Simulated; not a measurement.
`F[SiH2][CH2][AlH2]` + CH₃OH → `C[O][AlH2]` + `C[SiH2]F` at 600 K and 1 bar (ligand exchange at the Al–C bond).

Computed with an electronic-structure code on PBE0-D4/def2-TZVP structures; ΔE is electronic, products minus reactants. CCSD(T)/CBS is the MP2 limit (def2-TZVPP, def2-QZVPP) plus CCSD(T) − MP2 in def2-TZVPP, frozen cores. This one scheme is used for every species. Each species was taken in one conformer, which may not be the lowest.

```csv
species,CCSD(T)/CBS energy (Eh),H − E (kJ/mol),S (J/(mol·K))
`F[SiH2][CH2][AlH2]`,-672.60811,218.6,443.2
CH₃OH,-115.61712,163.6,277.3
`C[O][AlH2]`,-358.26893,190.1,361.4
`C[SiH2]F`,-430.00374,191.4,351.0
```

H − E and S are ideal-gas, rigid-rotor, harmonic terms from PBE0-D4/def2-TZVP, for one conformer and one mirror image of each species. 1 Eh = 2625.50 kJ/mol, R = 8.31446 J/(mol·K).

Task: By hand: ΔE, ΔH, ΔS and ΔG.

Result: ΔE = (-358.26893) + (-430.00374) − (-672.60811) − (-115.61712) = -0.04744 Eh = -124.6 kJ/mol. Δ(H − E) = 190.1 + 191.4 − 218.6 − 163.6 = -0.7, so ΔH = -125.3 kJ/mol. ΔS = 361.4 + 351.0 − 443.2 − 277.3 = -8.1 J/(mol·K). ΔG = -125.3 − 600 × (-8.1)/1000 = -120.4 kJ/mol.

Task: By hand: the equilibrium constant, and the temperature at which ΔG would vanish if ΔH and ΔS stayed fixed.

Result: log₁₀ K = −ΔG/(RT ln 10) = 10.5. ΔG = 0 at ΔH/ΔS = 15469 K, far beyond where these terms or the molecules hold.

The number of gas molecules stays the same, so ΔS is small and ΔH decides. A doubt of 5 kJ/mol in ΔE shifts log₁₀ K by 0.4 here. Other conformers and mirror images would add mixing entropy, several J/(mol·K) or more a flexible species. Modes under 60 cm⁻¹, often nearly free rotors, make the harmonic entropy too high. These are equilibria of isolated gas molecules and say nothing of rates. Largest T1 diagnostic: 0.012 (customary marks: 0.02 for closed shells, 0.045 for open ones).

Wall times of runs on species here (6 to 10 atoms): PBE0-D4/def2-TZVPP single point (4 runs), 0.9 to 4.3 s each on 2 to 4 threads; PBE0-D4/def2-TZVP relaxation (4 runs), 6 to 46 s each on 2 to 4 threads; MP2/def2-QZVPP single point (3 runs), 4.7 to 28 s each on 2 to 4 threads; CCSD(T)/def2-QZVPP single point, 87 s on 2 threads. They ran on various AMD EPYC and Arm Neoverse processors (where recorded). Some hosts were shared, so the times are rough. The program was a development build.
